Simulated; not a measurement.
Values are calculated unless marked as measured or tabulated.
Species: Ar VII. Configuration: [Ne] 3s2 (the NIST ground configuration). Code: a radial shooting solver on a logarithmic mesh with Libxc functionals. Model: non-relativistic Kohn-Sham, revTPSS, spin-polarised, spherical densities, point nucleus; meta-GGA in the generalised Kohn-Sham scheme.

Normalised radial functions P(r) = r R(r), r in bohr:

r	2s	2p
0.006225	0.2349	0.0068
0.007019	0.2610	0.0085
0.007851	0.2875	0.0106
0.008781	0.3161	0.0131
0.009901	0.3490	0.0165
0.01107	0.3819	0.0205
0.01239	0.4167	0.0253
0.01397	0.4559	0.0317
0.01562	0.4941	0.0391
0.01747	0.5333	0.0481
0.0197	0.5758	0.0600
0.02204	0.6151	0.0736
0.02465	0.6531	0.0900
0.02779	0.6911	0.1113
0.03108	0.7223	0.1353
0.03477	0.7476	0.1640
0.0392	0.7660	0.2006
0.04384	0.7725	0.2412
0.04904	0.7661	0.2887
0.05529	0.7417	0.3481
0.06185	0.6998	0.4122
0.06917	0.6365	0.4850
0.07799	0.5424	0.5731
0.08724	0.4282	0.6644
0.09758	0.2876	0.7641
0.11	0.1082	0.8786
0.1231	-0.0838	0.9907
0.1376	-0.2956	1.1050
0.1552	-0.5375	1.2259
0.1736	-0.7685	1.3323
0.1942	-0.9939	1.4270
0.2189	-1.2161	1.5089
0.2448	-1.3922	1.5609
0.2739	-1.5261	1.5838
0.3088	-1.6115	1.5713
0.3454	-1.6306	1.5230
0.3863	-1.5902	1.4401
0.4356	-1.4850	1.3160
0.4872	-1.3377	1.1730
0.5449	-1.1557	1.0112
0.6144	-0.9401	0.8278
0.6872	-0.7372	0.6582
0.7686	-0.5486	0.5004
0.8667	-0.3754	0.3534
0.9694	-0.2472	0.2415
1.084	-0.1523	0.1556
1.222	-0.0841	0.0909
1.367	-0.0442	0.0508
1.529	-0.0210	0.0259
1.724	-0.0083	0.0112
1.929	-0.0031	0.0046
2.157	-0.0010	0.0017
2.432	-0.0003	0.0005
2.721	-0.0001	0.0001
3.043	0.0000	0.0000
3.431	0.0000	0.0000
3.838	0.0000	0.0000

2s: eigenvalue -409.80 eV, 1 radial node at r = 0.117 bohr, <r> = 0.412 bohr, 90 % of the charge inside 0.642 bohr. 2p: eigenvalue -343.62 eV, 0 radial nodes, <r> = 0.374 bohr, 90 % of the charge inside 0.617 bohr.

The calculation behind this took 0.1 s (wall time) on one thread of Arm Neoverse V2. The host was shared with other jobs, which can slow a run.
